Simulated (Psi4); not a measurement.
S₈, charge -1, doublet, at the geometry of the source list, a closed ring that isn't the crown form of stable S₈ and wasn't relaxed in this run (a state made from the parent by changing its charge; the spin is typed, not shown lowest) (a gas-phase anion, which may not be bound at this level).

Psi4 was given this input:
```
memory 2 GB

molecule {
-1 2
  S     1.75900000   -1.78430000    0.07990000
  S     1.53220000   -0.05360000    1.13450000
  S     1.91110000    1.62190000    0.03530000
  S     0.12080000    2.06780000   -0.96920000
  S    -1.36750000    1.78240000    0.41160000
  S    -2.37000000    0.10280000   -0.23390000
  S    -1.52050000   -1.64200000    0.45650000
  S    -0.06520000   -2.09500000   -0.91460000
}

set basis pcseg-1
set reference uks

energy('pbe')
print_variables()
```

Task: What total energy does PBE/pcseg-1 (Psi4) give?

Result: -3184.170838 Ha

Task: What nuclear repulsion energy does PBE/pcseg-1 give?

Result: 1236.7708 Eh

Task: What <S^2> does PBE/pcseg-1 give?

Result: 0.752

Task: Estimate the number of basis functions that PBE/pcseg-1 returns for this input.

Result: 144

A gas-phase anion may not be bound at this level; its values then depend on the basis.

These values belong to the state on which the SCF converged, which isn't shown to be the lowest.

Task: Roughly what does it cost on one core?

Result: roughly 30 core-seconds.
